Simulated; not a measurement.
Compare A (`CC[SiH2][AlH2]`) with its isomer B (`C[SiH2][CH2][AlH2]`).

Computed with an electronic-structure code on PBE0-D4/def2-TZVP structures; ΔE is electronic, products minus reactants. CBS: MP2 limit from def2 TZ/QZ plus the TZ coupled-cluster correction, frozen cores. DFT in def2-TZVPP. B3LYP here is the variant with VWN-RPA as its local correlation; programs differ in this. Each species was taken in one conformer, which may not be the lowest.

(1) Which isomer does CCSD(T)/CBS put lower? Give the gap. (Estimate.)

(2) Give E(B) − E(A) in kcal/mol with CCSD(T)/def2-TZVPP, B3LYP-D4, HF/def2-TZVPP, B2PLYP, B3LYP, MP2/def2-TZVPP, CCSD/def2-TZVPP. (Best estimate.)

Largest T1 diagnostic: 0.011.

Results:

(1) The program gave: B, by 15.9 kcal/mol.

(2) The calculation gave: CCSD(T)/def2-TZVPP -15.3, B3LYP-D4 -15.3, HF/def2-TZVPP -15.2, B2PLYP -16.0, B3LYP -14.9, MP2/def2-TZVPP -17.8, CCSD/def2-TZVPP -15.2. None reverses the order clearly.

From PBE to PBE0 (25 % exact exchange), in def2-TZVPP and without D4, E(B) − E(A) moves by −0.8 kcal/mol.

Wall times of runs on species here (13 atoms): PBE0-D4/def2-TZVPP single point (2 runs), 2.5 to 3.4 s each; CCSD(T)/def2-TZVPP single point (2 runs), 67 s to 2 min each. They ran on 4 threads of Arm Neoverse V1 or Intel Xeon Platinum 8488C. The hosts were shared with other jobs. The program was a development build.
